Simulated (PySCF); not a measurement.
Atom-mapped SMILES (the numbers label the heavy atoms): `[CH3:1][CH2:2][n:3]1[cH:4][cH:5][cH:6][n:7]1`. Hydrogens are named by the atom that carries them.

[PySCF: shieldings: GIAO PBE0/pcSseg-1; GFN2-xTB structure; one computed conformer; in vacuum; no relativistic terms; averaged over atoms made equivalent by symmetry, fast rotation or ring inversion]

Scale: ¹³C vs TMS (reference shieldings calculated alike).

Question: Do the ¹³C shifts follow the atomic charges (in e)? Tabulate both.

Answer: 
```csv
atoms,hybridisation,δ (ppm),σ para (ppm),Hirshfeld,IAO,Mulliken,ESP-fitted
C6,sp2,142.4,-208,-0.04,-0.08,+0.14,+0.21
C4,sp2,130.8,-196,-0.03,-0.12,+0.23,-0.12
C5,sp2,111.8,-186,-0.11,-0.25,-0.31,-0.47
C2,sp3,49.9,-108,-0.01,-0.15,+0.01,+0.12
C1,sp3,20.8,-81,-0.12,-0.43,-0.28,-0.18
```

Correlation coefficients of δ with charge over these carbons: Hirshfeld +0.33, IAO +0.75, Mulliken +0.57, ESP-fitted +0.06; with the paramagnetic shielding -1.00. With so few points, grouped by hybridisation, these coefficients are fragile. Charge is one influence among several: hybridisation and low-lying excitations act through the paramagnetic term.

Shifts are as computed. Against solution values, carbons near 30 ppm lie about +3 ppm off and those near 130 ppm about +5 ppm. Of 1211 compounds with measured shifts, 218 miss one by over three times the rms of a fit or turn the order of signals round; such compounds aren't used in these exercises.

Cost: the PBE0/pcSseg-1 NMR shielding run behind this (15 atoms in its input) took 18 s of wall time on one thread (processor not recorded).
